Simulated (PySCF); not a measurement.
## NMR parameters of Si(vinyl)2(NHEt)2

Si(vinyl)2(NHEt)2, C8H18N2Si.

Geometry (Å), atoms numbered from 1 in this order:
```xyz
29

Si    0.0560    0.0027    0.0359
C     0.0993   -0.0634    1.9140
C    -0.9194    0.3213    2.6932
H     0.9883   -0.4817    2.4073
H    -1.8331    0.7448    2.2592
H    -0.8949    0.2337    3.7858
C     1.8375    0.0762   -0.5564
C     2.2337   -0.3370   -1.7669
H     2.5967    0.5199    0.1037
H     1.5226   -0.7864   -2.4704
H     3.2700   -0.2474   -2.1127
N    -0.9683    1.3342   -0.4092
C    -0.8394    2.6951    0.0678
C     0.1710    3.5394   -0.6977
H    -1.2866    1.2912   -1.3740
H    -1.8272    3.1916    0.0394
H    -0.5570    2.6611    1.1325
H     1.1771    3.0949   -0.6421
H     0.2228    4.5648   -0.2976
H    -0.0987    3.6093   -1.7642
N    -0.6967   -1.3391   -0.7717
C    -0.2050   -2.7003   -0.7915
C    -0.6186   -3.5391    0.4102
H    -1.7126   -1.2945   -0.7605
H    -0.5394   -3.2014   -1.7193
H     0.8949   -2.6673   -0.8551
H    -0.2450   -3.0968    1.3469
H    -0.2309   -4.5676    0.3338
H    -1.7164   -3.6004    0.4901
```

GIAO calculations in PySCF 2.14 on the PBE0-D3(BJ)/def2-SVP structure: isolated species, non-relativistic, equivalent atoms averaged; basis pcSseg-1.

Question: Give the isotropic shieldings (ppm) with PBE0, wB97X-D.

Answer: 
```json
{"atoms": "Si1", "environment": "silicon bonded to 2 C, 2 N", "PBE0": "379.3", "wB97X-D": "378.7"}
{"atoms": "N12/N21", "environment": "nitrogen bonded to C, Si, H", "PBE0": "214.5", "wB97X-D": "217.8"}
{"atoms": "C2/C7", "environment": "carbon bonded to C, Si, H", "PBE0": "37.6", "wB97X-D": "37.6"}
{"atoms": "C3/C8", "environment": "carbon bonded to C, 2 H", "PBE0": "40.0", "wB97X-D": "39.1"}
{"atoms": "C13/C22", "environment": "carbon bonded to C, N, 2 H", "PBE0": "145.1", "wB97X-D": "145.9"}
{"atoms": "C14/C23", "environment": "carbon bonded to C, 3 H", "PBE0": "160.5", "wB97X-D": "160.6"}
{"atoms": "H5/H6/H10/H11", "environment": "hydrogen on a carbon bonded to C", "PBE0": "24.85", "wB97X-D": "24.97"}
{"atoms": "H4/H9", "environment": "hydrogen on a carbon bonded to C, Si", "PBE0": "24.96", "wB97X-D": "25.12"}
{"atoms": "H16/H17/H25/H26", "environment": "hydrogen on a carbon bonded to C, N", "PBE0": "28.50", "wB97X-D": "28.68"}
{"atoms": "H18/H19/H20/H27/H28/H29", "environment": "hydrogen on a carbon bonded to C", "PBE0": "30.33", "wB97X-D": "30.44"}
{"atoms": "H15/H24", "environment": "hydrogen on a nitrogen bonded to C, Si", "PBE0": "31.29", "wB97X-D": "31.46"}
{"atoms": "HOMO–LUMO gap (eV)", "environment": "–", "PBE0": "5.83", "wB97X-D": "9.48"}
```

Question: And the chemical shifts, against references computed in the same way?

Answer: 
| atoms | nucleus, reference | PBE0 | wB97X-D |
| --- | --- | --- | --- |
| Si1 | 29Si, TMS | -27.3 | -25.8 |
| N12/N21 | 15N, NH3 | 51.1 | 46.2 |
| C2/C7 | 13C, TMS | 146.8 | 146.9 |
| C3/C8 | 13C, TMS | 144.4 | 145.4 |
| C13/C22 | 13C, TMS | 39.3 | 38.6 |
| C14/C23 | 13C, TMS | 23.9 | 23.9 |
| H5/H6/H10/H11 | 1H, TMS | 6.42 | 6.41 |
| H4/H9 | 1H, TMS | 6.31 | 6.26 |
| H16/H17/H25/H26 | 1H, TMS | 2.77 | 2.70 |
| H18/H19/H20/H27/H28/H29 | 1H, TMS | 0.94 | 0.94 |

Question: Which part of the shielding of Si1 depends on the functional?

Answer: Diamagnetic: PBE0 887, wB97X-D 887 ppm; paramagnetic: PBE0 -507, wB97X-D -508 ppm.

Experimental scales use liquid or dissolved standards, which lie at an offset from isolated NH3 (liquid NH3: subtract about 20 ppm).

Wall times with 29 atoms in the input: wB97X-D/pcSseg-1 NMR shielding, 61 s; PBE0/pcSseg-1 NMR shielding, 63 s. They ran on 2 threads of Intel Xeon at 2.6 GHz. Each time covers all that its run computed. The hosts were shared with other jobs, which can slow a run.
